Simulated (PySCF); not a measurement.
How methods differ on the ionisation energy of Bk⁷⁰⁺

Bk⁷⁰⁺ [Ar] 3d9 [3d3/2^4 3d5/2^5, M_J = 5/2] → Bk⁷¹⁺ [Ar] 3d8 [3d3/2^4 3d5/2^4, M_J = 4], as a difference of total energies. Calculation: PySCF 2.14, in an uncontracted even-tempered set (15 s from 25 bohr⁻², ratio 2.8; 13 p from 33 bohr⁻², ratio 2.8; 8 d from 33 bohr⁻², ratio 2.8; 3 f from 120 bohr⁻², ratio 3); the two-component X2C-1e Hamiltonian. Correlated levels: [Ne] frozen; the 72 highest virtual spinors dropped. "Screened" scales the spin-orbit matrix elements by Boettger's factors to mimic the two-electron term; Breit and QED terms are absent.

| method | ionisation energy (eV) |
| --- | --- |
| GHF (spin-free) | 8772.2 |
| GMP2 (spin-free) | 8773.7 |
| GHF (screened spin-orbit) | 8675.0 |
| GMP2 (screened spin-orbit) | 8676.4 |

Breit and QED terms and the two-electron picture change are absent.

The spin-free rows relax to the high-spin LS determinant and lack the spin-orbit shift.

The labels give the starting determinants; with spin-orbit coupling the two ends relaxed to ⟨J²⟩ = 8.75, ⟨L²⟩ = 6.22, ⟨S²⟩ = 0.97 and ⟨J²⟩ = 20.00, ⟨L²⟩ = 13.57, ⟨S²⟩ = 1.88.

For comparison: 8670 ± 60 eV (theoretical estimate listed by NIST; NIST Atomic Spectra Database, ionization energies).
